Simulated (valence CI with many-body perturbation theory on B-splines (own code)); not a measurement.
Results of a calculation; reference values are marked as such.
**Sensitivity of CI+MBPT for Tm XXXVII**

Method: relativistic CI+MBPT: five valence electrons over a frozen Dirac-Fock core [Ar] 3d10, radial functions for each j: 6 s, 6 p, 5 d, 3 f, 1 g, with the one-electron correlation potential Σ1 (screened to all orders), the two-electron term Σ2, the three-electron term Σ3, Breit, model QED; selected single and double excitations, second order for the rest, scaled by the run's own slope (own B-spline code, finite nucleus).

The last digits are not significant, and no measured levels were compared; by estimate large intervals hold to a few tenths of a per cent, small ones and those within an open d or f shell to about a per cent. Among the levels kept, up to 340 cm⁻¹ of a level comes from second order outside the variational space, and about a tenth of that is noise between levels of different J, which matters for small intervals.

The reference run has the lowest level (4s^2 4p1/2^2 4p3/2) J=3/2 and an ionisation energy of 1592.99 eV. Its largest variational space holds 9998 state functions.

Levels are named by their leading jj configuration (3d3/2^4 stands for four electrons in 3d with j = 3/2), which in mixed levels can hold well under half, so a name can repeat and another be missing. Letters in brackets count levels of one name in rising energy.

Changed runs:
A. hole-hole ladder in Σ2 on → off; averaging of valence orbitals over low configurations on → off
B. correlating orbitals by l 3 3 3 2 1 → 4 4 3 0 0
C. Breit term on → off
D. start configuration 4s2 4p3 → 4s5 (bad on purpose)

Excitation energies of the reference run in cm⁻¹, and shifts in cm⁻¹:

```csv
Level,Reference,A,B,C
(4s^2 4p1/2 4p3/2^2) J=3/2,481576,-65,-310,+6102
(4s^2 4p1/2 4p3/2^2) J=5/2,521369,-26,+206,+6444
(4s^2 4p1/2 4p3/2^2) J=1/2,571213,+35,+436,+6024
(4s^2 4p3/2^3) J=3/2,1059690,-23,+197,+12213
(4s^2 4p1/2^2 4d3/2) J=3/2,1093780,-34,+582,+2363
(4s 4p1/2^2 4p3/2^2) J=5/2,1146070,-76,-464,+1687
(4s 4p1/2^2 4p3/2^2) J=1/2,1277960,+27,+183,+990
(4s^2 4p1/2^2 4d5/2) J=5/2,1279460,-23,+1012,+4733
(4s 4p1/2^2 4p3/2^2) J=3/2,1297900,+3.4,+352,+1512
(4s^2 4p1/2 4p3/2 4d3/2) J=3/2 [a],1574090,-96,+83,+8519
(4s^2 4p1/2 4p3/2 4d3/2) J=5/2 [a],1576470,-93,+340,+8883
(4s^2 4p1/2 4p3/2 4d3/2) J=1/2 [a],1578830,-95,+37,+8410
Ionisation energy (eV),1592.99,-0.031,-0.16,+1.06
```

Run D: It gave no result: a shell was given more electrons than it holds. The program said: "a valence shell holds more than 4l+2 electrons".

Cost: 3 of the runs behind this took 20 to 27 s of wall time each, on one thread of Intel Xeon 6975P-C (Granite Rapids). The hosts were shared with other jobs.
